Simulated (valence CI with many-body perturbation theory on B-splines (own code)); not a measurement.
# Ts95+: calculated level list

Level of theory: relativistic CI+MBPT: four valence electrons over a frozen Dirac-Fock core [Ar], radial functions for each j: 7 s, 7 p, 8 d, 6 f, 4 g, 1 h, with the one-electron correlation potential Σ1, the two-electron term Σ2, the three-electron term Σ3, Breit, model QED; selected CI, second order for the rest, scaled by the run's own slope (own B-spline code, finite nucleus).

The last digits are not significant, and no measured levels were compared; by estimate large intervals hold to a few tenths of a per cent, small ones and those within an open d or f shell to about a per cent. Excitations out of the core, of the other parity, are not computed and may begin above about 454 eV (a cautious bound); beyond it only levels of the ground parity were kept, without lifetimes. Only levels of the ground parity were solved; by the run's estimate the other parity begins above the list, which can be wrong where configurations are misplaced. The start configuration was taken from a lighter ion of the sequence.

Levels 1 to 5 of 5, with energies above the lowest level, (3d3/2^4) J=0. "Leading %" is the weight of the configuration and term that name the level; weights of strongly mixed levels are sums over their largest components and can fall short. In the jj column 3d3/2^4 stands for four electrons in 3d with j = 3/2.

```csv
No.,Configuration,Term,J,E (× 10³ cm⁻¹),Leading %,Second component,Leading jj
1,3d4,3P,0,0.00,62,20 % 3d4 5D,3d3/2^4 (100 %)
2,3d4,3P,1,4842.7,50,50 % 3d4 5D,3d3/2^3 3d5/2 (100 %)
3,3d4,1G,4,4966.1,28,26 % 3d4 3F,3d3/2^3 3d5/2 (100 %)
4,3d4,1D,2,5066.6,23,21 % 3d4 3D,3d3/2^3 3d5/2 (100 %)
5,3d4,3F,3,5104.4,33,20 % 3d4 3G,3d3/2^3 3d5/2 (100 %)
```

The ionisation energy to 3d3 2D_3/2 of the next ion comes out as 15713 eV. All 5 levels together are meant to be complete up to 3660.7 × 10³ cm⁻¹.

Timing: the run behind this took 15 s of wall time on one thread of Intel Xeon at 2.3 GHz. The host was shared with other jobs.
